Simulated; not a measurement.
Input file for `[SiH3][SiH]1OC[SiH2]1`:

```yaml
crystal:
  periodic: [false, false, false]
  atoms:
    - {symbol: Si, position_ang: [-2.362648, 0.350862, -0.593217]}
    - {symbol: Si, position_ang: [-0.222604, -0.600415, -0.633964]}
    - {symbol: O, position_ang: [0.229848, -1.264256, 0.841521]}
    - {symbol: C, position_ang: [1.423672, -0.569050, 1.263371]}
    - {symbol: Si, position_ang: [1.661932, 0.685361, -0.180571]}
    - {symbol: H, position_ang: [-2.620845, 0.998318, -1.909595]}
    - {symbol: H, position_ang: [-2.443136, 1.386262, 0.471806]}
    - {symbol: H, position_ang: [-3.416942, -0.670987, -0.350301]}
    - {symbol: H, position_ang: [-0.154183, -1.602898, -1.738760]}
    - {symbol: H, position_ang: [2.244787, -1.284285, 1.369972]}
    - {symbol: H, position_ang: [1.251852, -0.103436, 2.238378]}
    - {symbol: H, position_ang: [2.916098, 0.524259, -0.964283]}
    - {symbol: H, position_ang: [1.512668, 2.115666, 0.200444]}
basis:
  gaussian: {orbitals: def2-SVP}
correlation: {method: ccsd_t}
```

```sh
$ dft run in.yaml --threads 4 --pin off --events-out ev --progress --plain --max-ram 10444MiB
```

Log, shortened:

```
Functional definition: HF
1185 factors; integrals over basis functions are off by at most 1.5e-3 eV
mean field evaluation 1: about -26767.6808 eV, gradient 3.2e1 eV
mean field evaluation 2: about -26767.6834 eV, gradient 3.2e1 eV
mean field evaluation 4: about -26770.6737 eV, gradient 4.1e0 eV
mean field evaluation 8: about -26770.7384 eV, gradient 1.6e-4 eV
mean field -26770.73835314 eV, -983.8064886196 hartree, gradient 2.8e-6 eV, S^2 0.000000; 0 other end points of the search recorded, 0 dependent functions left out
17 core orbitals not correlated: weight in the atoms' cores, before any rotation towards them, 1.000 or more for the frozen orbitals, at most 0.000 for the correlated occupied ones
reference -26770.73835314 eV, -983.8064886196 hartree; 15, 15 occupied and 90, 90 virtual orbitals, 1185 factors
second order -16.67242581 eV of doubles, -0.00000000 eV of singles
cycle   1  -17.88087265 eV  change    -1.2e0 eV  update   1.1e-1
cycle   2  -18.48419932 eV  change   -6.0e-1 eV  update   3.5e-2
cycle   3  -18.61009839 eV  change   -1.3e-1 eV  update   1.7e-2
cycle   4  -18.60558236 eV  change    4.5e-3 eV  update   4.3e-3
cycle   5  -18.60445731 eV  change    1.1e-3 eV  update   1.8e-3
cycle   6  -18.60448678 eV  change   -2.9e-5 eV  update   5.7e-4
cycle   7  -18.60421625 eV  change    2.7e-4 eV  update   2.4e-4
cycle   8  -18.60421344 eV  change    2.8e-6 eV  update   9.0e-5
cycle   9  -18.60425759 eV  change   -4.4e-5 eV  update   3.1e-5
cycle  10  -18.60425332 eV  change    4.3e-6 eV  update   1.2e-5
perturbative correction -0.55028635 eV, -0.0202226505 hartree
Total energy: -26789.89289281 eV, -984.5104049693 hartree
```

It took 3.3 s on 4 threads of a server CPU on a shared host, with 0.74 GiB of host memory at the peak.

MP2 recovers 87.0 % of the CCSD(T) correlation energy and the triples give 2.9 %; T1 = 0.0131.
